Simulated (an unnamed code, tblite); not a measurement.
Cost and result up the ladder for (KI)2 ring (K2I2) (4 atoms). The state is a singlet with charge 0. Geometry: PBE0-D4/def2-SVP.

```xyz
4

K     1.690    1.282   -0.100
I    -0.705    1.095    2.132
K    -1.693   -1.279    0.098
I     0.707   -1.099   -2.130
```

The unnamed code on 4 threads of Arm Neoverse V1 on a shared host; xTB runs through tblite. Times are rough, summed over both states, and most runs start from the orbitals of an earlier one. PBE0-D4/def2-TZVP serves as the yardstick here, not as an exact answer. The other state is a doublet.

In the def2 sets I takes a core potential; there is no spin–orbit coupling. The xTB rows come from tblite. HOMO above LUMO, or a gap near zero within one spin, warns that the state may not be the lowest or that an electron is smeared out.

Raw xTB energies of ions are shifted by several eV.

```json
{"level": "GFN1-xTB", "functions": "26"}
{"level": "GFN2-xTB", "functions": "26"}
{"level": "PBE-D4/def2-TZVP", "functions": "166", "wall time": "9.1 s"}
{"level": "PBE0-D4/def2-TZVP", "functions": "166", "wall time": "15 s"}
{"level": "r2SCAN-D4/def2-TZVP (with forces)", "functions": "166", "wall time": "20 s"}
```

Task: Estimate what each level gives for the vertical IE (eV).

Result: 
| level | vertical IE (eV) | difference from PBE0-D4/def2-TZVP (eV) | remarks |
| --- | --- | --- | --- |
| GFN1-xTB | 12.25 | 4.43 | – |
| GFN2-xTB | 12.31 | 4.49 | – |
| PBE-D4/def2-TZVP | 7.46 | -0.36 | gap within one spin near zero (+1 doublet) |
| PBE0-D4/def2-TZVP | 7.82 | 0.00 | – |
| r2SCAN-D4/def2-TZVP (with forces) | 7.64 | -0.18 | gap within one spin near zero (+1 doublet) |
